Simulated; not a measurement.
Isoelectronic series with 5 electrons, each ion in its NIST ground configuration. All-electron calculation, Dirac Kohn-Sham, BLYP, spin-unpolarised, spherical densities, point nucleus; open shells fill j = l - 1/2 first. Program: a radial shooting solver on a logarithmic mesh with Libxc functionals. Total energies (hartree) and orbital eigenvalues (eV):

| ion | configuration | E (hartree) | 2p1/2 | 2s1/2 |
|---|---|---|---|---|
| Er63+ | [He] 2s2 2p1 | -6662.1704 | -15366.82 | -15591.89 |
| Os71+ | [He] 2s2 2p1 | -8518.0931 | -19874.37 | -20143.97 |
| Po79+ | [He] 2s2 2p1 | -10687.5378 | -25194.64 | -25517.88 |
| U87+ | [He] 2s2 2p1 | -13225.8794 | -31482.50 | -31872.51 |
| Fm95+ | [He] 2s2 2p1 | -16215.0994 | -38967.61 | -39444.23 |
| Hs103+ | [He] 2s2 2p1 | -19785.0456 | -48013.85 | -48609.18 |

Time and hardware: 6 timed runs behind this took 0.03 s of wall time each, on one thread (processor not recorded).
